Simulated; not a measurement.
`[Li-]1[O]C=CC=[O+]1` + HI → `[Li][I]` + `O=C/C=C\O` at 600 K and 1 bar (ligand exchange at a Li–O bond).

Program: an electronic-structure code. Geometries: PBE0-D4/def2-TZVP. ΔE: electronic, gas phase. CCSD(T)/CBS adds triple-zeta CCSD(T) − MP2 to the extrapolated MP2 energy (def2 sets, frozen cores). Elements past krypton have def2 core potentials. For I, Li outer-core shells are correlated without core-valence functions, which leaves a few kJ/mol of doubt a bond. One conformer a species, not always the lowest.

```
              species  CCSD(T)/CBS energy (Eh)  H − E (kJ/mol)  S (J/(mol·K))
`[Li-]1[O]C=CC=[O+]1`               -273.87736           204.2          377.6
                   HI               -298.03592            31.6          227.0
            `[Li][I]`               -305.01891            23.0          256.8
          `O=C/C=C\O`               -266.88308           222.3          356.1
```

H − E and S are ideal-gas, rigid-rotor, harmonic terms from PBE0-D4/def2-TZVP, for one conformer and one mirror image of each species. 1 Eh = 2625.50 kJ/mol, R = 8.31446 J/(mol·K).

Task: By hand: ΔE, ΔH, ΔS and ΔG.

Result: ΔE = (-305.01891) + (-266.88308) − (-273.87736) − (-298.03592) = 0.01129 Eh = 29.6 kJ/mol. Δ(H − E) = 23.0 + 222.3 − 204.2 − 31.6 = 9.5, so ΔH = 39.1 kJ/mol. ΔS = 256.8 + 356.1 − 377.6 − 227.0 = 8.3 J/(mol·K). ΔG = 39.1 − 600 × (8.3)/1000 = 34.1 kJ/mol.

Task: By hand: the equilibrium constant, and the temperature at which ΔG would vanish if ΔH and ΔS stayed fixed.

Result: log₁₀ K = −ΔG/(RT ln 10) = -3.0. ΔG = 0 at ΔH/ΔS = 4711 K, far beyond where these terms or the molecules hold.

The number of gas molecules stays the same, so ΔS is small and ΔH decides. A doubt of 5 kJ/mol in ΔE shifts log₁₀ K by 0.4 here. Other conformers and mirror images would add mixing entropy, several J/(mol·K) or more a flexible species. These are equilibria of isolated gas molecules and say nothing of rates. Largest T1 diagnostic: 0.018 (customary marks: 0.02 for closed shells, 0.045 for open ones).

Wall-clock times of runs on species here (2 to 9 atoms): PBE0-D4/def2-TZVP relaxation (4 runs), 2 to 27 s each; PBE0-D4/def2-TZVP vibrational analysis (4 runs), 3.6 s to 3.9 min each. They ran on 2 threads of AMD EPYC 7R13 (where recorded). Some hosts were shared, and the program was a development build.
